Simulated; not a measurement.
Ce XXXIV, configuration [Ar] 3d6 4d1 (not the ground configuration).

All-electron calculation, scalar-relativistic Kohn-Sham, SCAN, spin-polarised, spherical densities, finite nucleus; open shells are filled with parallel spins first (spin-orbit coupling, left out, can overturn this in heavy ions); meta-GGA in the generalised Kohn-Sham scheme; Fermi nuclear charge, rms radius 4.8771 fm. Program: a radial shooting solver on a logarithmic mesh with Libxc functionals.

Energy parts (hartree):
total: -8126.1115
kinetic: 8651.3835
electron-nucleus: -18282.9169
Hartree: 1664.6838
exchange-correlation: -159.2619

Orbitals (lengths in bohr, moments of r in powers of bohr; r(max) is where P^2 peaks):
orbital  occ.  eigenvalue (hartree)  <1/r>   r(max)
1s up       1             -1536.832  63.34  0.01574
1s down     1             -1536.812  63.34  0.01574
2s up       1             -291.5482  14.68  0.08882
2s down     1             -290.9037  14.70  0.08876
2p up       3             -266.7984  13.88  0.07156
2p down     3             -266.2855  13.90  0.07147
3s up       1             -99.11765  5.591   0.2477
3s down     1             -98.36219  5.561   0.2483
3p up       3             -91.20719  5.317   0.2411
3p down     3             -90.41624  5.289   0.2417
3d up       5             -80.90959  5.065   0.1955
3d down     1             -79.92744  5.048   0.1958
4d up       1             -40.91409  2.506   0.5189

The highest occupied level is 4d up at -1113.3 eV. The electron density at the nucleus is 3.965e+05 e/bohr^3 (large components only). Spin moment in Bohr magnetons: 5. The spin density at the nucleus is -18.08 e/bohr^3 (1s -5.57, 2s -69.56, 3s 57.05).

Empty levels of this run are not shown, since the potential may be unsettled where no density lies.

Cost: the run behind this needed 0.13 s of wall time on one thread (processor not recorded).
